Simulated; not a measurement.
Values are calculated unless marked as measured or tabulated.
Polarisability of the hassium ion Hs5+, [Rn] 5f14 6d3, at imaginary frequency. Level of theory: scalar-relativistic Kohn-Sham, LB94 model potential, spin-polarised, spherical densities, finite nucleus; open shells are filled with parallel spins first (spin-orbit coupling, left out, can overturn this in heavy ions); Fermi nuclear charge, rms radius 5.97 fm (estimated from 0.836 A^(1/3) + 0.57 fm) (a radial shooting solver on a logarithmic mesh with Libxc functionals). Response by self-consistent Sternheimer equations with the Hartree and adiabatic LDA kernel, the relativistic mass of each level held fixed and spin-orbit coupling left out.

w (hartree),alpha1(iw) (bohr^3)
0.00266,5.070
0.0143,5.069
0.0360,5.065
0.0697,5.051
0.118,5.015
0.186,4.937
0.280,4.786
0.413,4.519
0.605,4.094
0.892,3.494
1.35,2.740
2.12,1.900
3.59,1.102
6.94,0.4797
17.5,0.1166

Static values: alpha1 = 5.070 bohr^3 (0.7513 angstrom^3; uncoupled 8.161). C6 = 30.30, triple-dipole C9 = 103.7 atomic units. One-pole (London) frequency 4 C6 / (3 alpha1^2) = 1.572 hartree, against 2.414 for minus the highest occupied eigenvalue.

The run behind this took 4 s on one thread (processor not recorded).
